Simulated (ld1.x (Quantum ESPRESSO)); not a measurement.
# Varying the RRKJ potential for protactinium

Base potential:

ld1.x (Quantum ESPRESSO) 7.5 input, shortened:

```
&input
   title='Pa', zed=91., rel=1, dft='BLYP', iswitch=3,
   config='[Rn] 5f2 6d1 7s2 7p0'
 /
 &inputp
   pseudotype=2, tm=.false., rho0=0.02, lloc=2,
   nlcc=.false.
 /
4
6S  1  0   2.00   0.00  1.40  1.40  0.0
6P  2  1   6.00   0.00  3.15  3.15  0.0
5F  4  3   2.00   0.00  1.85  1.85  0.0
6D  3  2   1.00   0.00  3.80  3.80  0.0
 &test
   configts(1)='5f2 6s2 6p6 6d1 7s2 7p0'
 /
```

Occupied shells without a wave of their own: 7s. They enter only through the test configuration that unscreens the potential.

All-electron outer shells of the reference configuration (BLYP, scalar-relativistic, ld1.x):

```tsv
shell	level (eV)	outermost node (bohr)	outermost maximum (bohr)
5p	-196.62	0.41	0.71
5d	-92.81	0.43	0.82
6s	-45.49	0.80	1.39
6p	-22.17	0.91	1.65
7s	-4.02	1.79	3.54
6d	-2.20	1.10	2.49
5f	-2.12	0.45	1.11
7p	-1.05	2.27	5.15
```

Cutoffs, loose and tight: the cutoffs (Ry, on a coarse ladder) from which the occupation-weighted sum of valence levels, in a spherical-Bessel basis at the reference potential, stays within 10 and 1 mRy of its value at 400 Ry. They do not see the model core or the augmentation charge, which bear on the density cutoff. Test errors are all-electron minus pseudo excitation energies from the reference, over the configurations 5f2 6s2 6p6 6d1 7s1 7p0; 5f2 6s2 6p6 6d1 7s0 7p0; 5f2 6s2 6p6 6d0 7s0 7p0; 5f2 6s2 6p6 6d1.5 7s1.5 7p0; 5f3 6s2 6p6 6d1 7s0 7p0; 5f2 6s2 6p6 6d0 7s2 7p0; 5f1 6s2 6p6 6d0 7s0 7p0. A dash means not determined; rows that change the core or the reference have their own tests.

| change | outcome | cutoff, loose | cutoff, tight | bound ghosts | largest test error (meV) |
| --- | --- | --- | --- | --- | --- |
| base | generated, misses its reference levels by 1.10 eV | 70 Ry | 90 Ry | none | no test is counted, since the test run did not reproduce the reference configuration |
| wave 6s (bound): rc 1.40 bohr becomes 6s (bound): rc 0.94 bohr | failed: compute_chi: n is too large | – | – | – | – |
| wave 6s (bound): rc 1.40 bohr becomes 6s (bound): rc 1.08 bohr | failed: compute_chi: n is too large | – | – | – | – |
| wave 6s (bound): rc 1.40 bohr becomes 6s (bound): rc 1.20 bohr | failed: compute_chi: n is too large | – | – | – | – |
| wave 6s (bound): rc 1.40 bohr becomes 6s (bound): rc 1.84 bohr | generated, misses its reference levels by 1.06 eV | 55 Ry | 70 Ry | none | no test is counted, since the test run did not reproduce the reference configuration |
| wave 6s (bound): rc 1.40 bohr becomes 6s (bound): rc 1.94 bohr | generated, misses its reference levels by 1.05 eV | 55 Ry | 70 Ry | none | no test is counted, since the test run did not reproduce the reference configuration |
| wave 6s (bound): rc 1.40 bohr becomes 6s (bound): rc 2.06 bohr | generated, misses its reference levels by 1.05 eV | 55 Ry | 70 Ry | none | no test is counted, since the test run did not reproduce the reference configuration |

Question: What comes out with this change to the base: wave 6s (bound): rc 1.40 bohr becomes 6s (bound): rc 1.64 bohr?

Answer: outcome: generated, misses its reference levels by 1.11 eV; cutoff, loose: 60 Ry; cutoff, tight: 80 Ry; bound ghosts: none; largest test error (meV): no test is counted, since the test run did not reproduce the reference configuration.

Reading the sweep of the s radius (base included, trends over the rows without a ghost): The loose cutoff falls from 70 Ry at 1.4 to 55 Ry at 2.06 bohr. A larger radius leaves more room for a smooth pseudo-wave, so fewer plane waves are needed; a smaller one forces it to follow the all-electron wave where it bends sharply. The generation fails at 0.94, 1.08, 1.2 bohr.

Cost: 8 timed runs behind this (3 unconverged or failed) lasted 0.21 to 9.9 s of wall time each (median 7 s), on one thread (processor not recorded).
